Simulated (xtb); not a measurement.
xtb input (GFN1-xTB):

```bash
xtb mol.xyz --gfn 1 --sp --chrg 1 --uhf 1
```
mol.xyz:
```
3

Si    -0.00999402     0.00248223     0.67729865
Cl     1.09630832     1.34039670    -0.26768776
Cl    -1.08807796    -1.34244089    -0.29008759
```

End of the output:

```
         :::::::::::::::::::::::::::::::::::::::::::::::::::::
         ::                     SUMMARY                     ::
         :::::::::::::::::::::::::::::::::::::::::::::::::::::
         :: total energy              -9.958617837495 Eh    ::
         :: gradient norm              0.005447018373 Eh/a0 ::
         :: HOMO-LUMO gap              3.394115989315 eV    ::
         ::.................................................::
         :: SCC energy                -9.994577127798 Eh    ::
         :: -> electrostatic           0.093849825992 Eh    ::
         :: repulsion energy           0.037111839573 Eh    ::
         :: dispersion energy         -0.001152549270 Eh    ::
         :: halogen bond corr.         0.000000000000 Eh    ::
         :: add. restraining           0.000000000000 Eh    ::
         :: total charge               1.000000000000 e     ::
         :::::::::::::::::::::::::::::::::::::::::::::::::::::

           -------------------------------------------------
          |                Property Printout                |
           -------------------------------------------------

    * Orbital Energies and Occupations

         #    Occupation            Energy/Eh            Energy/eV
      -------------------------------------------------------------
         1        2.0000           -1.1380948             -30.9691
         2        2.0000           -1.1378732             -30.9631
         3        2.0000           -0.7938997             -21.6031
         4        2.0000           -0.6928657             -18.8538
         5        2.0000           -0.6890849             -18.7510
         6        2.0000           -0.6806539             -18.5215
         7        2.0000           -0.6802372             -18.5102
         8        2.0000           -0.6645005             -18.0820
         9        1.0000           -0.5789147             -15.7531 (HOMO)
        10                         -0.4541833             -12.3590 (LUMO)
        11                         -0.3909861             -10.6393
        12                         -0.3497809              -9.5180
        13                         -0.2981081              -8.1119
        14                         -0.2916063              -7.9350
        15                         -0.2838012              -7.7226
        16                         -0.2703677              -7.3571
Note: The following floating-point exceptions are signalling: IEEE_DENORMAL
normal termination of xtb
        17                         -0.2669466              -7.2640
        18                         -0.2663528              -7.2478
        19                         -0.2638216              -7.1790
        20                         -0.2579143              -7.0182
       ...                                ...                  ...
        27                          0.7370398              20.0559
      -------------------------------------------------------------
                  HL-Gap            0.1247315 Eh            3.3941 eV
             Fermi-level           -0.5691283 Eh          -15.4868 eV

  Mulliken/CM5 charges         n(s)   n(p)   n(d)
     1Si    0.58637  0.48270   1.492  1.072  0.850
     2Cl    0.20681  0.25865   1.881  4.914 -0.001
     3Cl    0.20681  0.25865   1.881  4.914 -0.001

Wiberg/Mayer (AO) data.
largest (>0.10) Wiberg bond orders for each atom

 ---------------------------------------------------------------------------
     #   Z sym  total        # sym  WBO       # sym  WBO       # sym  WBO
 ---------------------------------------------------------------------------
     1  14 Si   3.449 --     2 Cl   1.724     3 Cl   1.724
     2  17 Cl   1.847 --     1 Si   1.724     3 Cl   0.123
     3  17 Cl   1.847 --     1 Si   1.724     2 Cl   0.123
 ---------------------------------------------------------------------------

Topologies differ in total number of bonds
Writing topology from bond orders to xtbtopo.mol

 dipole moment from electron density (au)
     X       Y       Z
  -0.0172   0.0043   1.1673  total (Debye):    2.967

           -------------------------------------------------
          | TOTAL ENERGY               -9.958617837495 Eh   |
          | GRADIENT NORM               0.005447018373 Eh/α |
          | HOMO-LUMO GAP               3.394115989315 eV   |
           -------------------------------------------------

------------------------------------------------------------------------
------------------------------------------------------------------------
 total:
 SCF:
```
